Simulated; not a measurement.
Basis-set series for C$_{8}$H$_{8}$O$_{3}$, SMILES `COc1cccc(C(=O)O)c1`. Total charge 0; spin multiplicity 1. The structure was optimised at the PBE0-D4/def2-TZVP level. It is one conformer, not always the lowest.

```csv
functional,basis,functions,energy (Eh),HOMO (eV),LUMO (eV)
PBE0-D4,def2-SVP,194,-534.37902,-6.67,-1.29
PBE0-D4,def2-QZVPP,867,-535.00185,-6.77,-1.49
ωB97M-V,def2-SVP,194,-534.76840,-8.70,0.79
ωB97M-V,def2-QZVPP,867,-535.40918,-8.82,0.51
```

Question: Give the rows for def2-TZVPP. (Best estimate.)

Answer: Computed: 
```tsv
functional	basis	functions	energy (Eh)	HOMO (eV)	LUMO (eV)
PBE0-D4	def2-TZVPP	453	-534.97414	-6.74	-1.44
ωB97M-V	def2-TZVPP	453	-535.38316	-8.79	0.58
```

Positive LUMOs are unbound and depend on the basis.

Wall time of a run on this molecule: PBE0-D4/def2-TZVP relaxation, 13 s. It ran on one NVIDIA H100 GPU, with 4 threads of AMD EPYC 7R13. Shared host and GPU; development build.
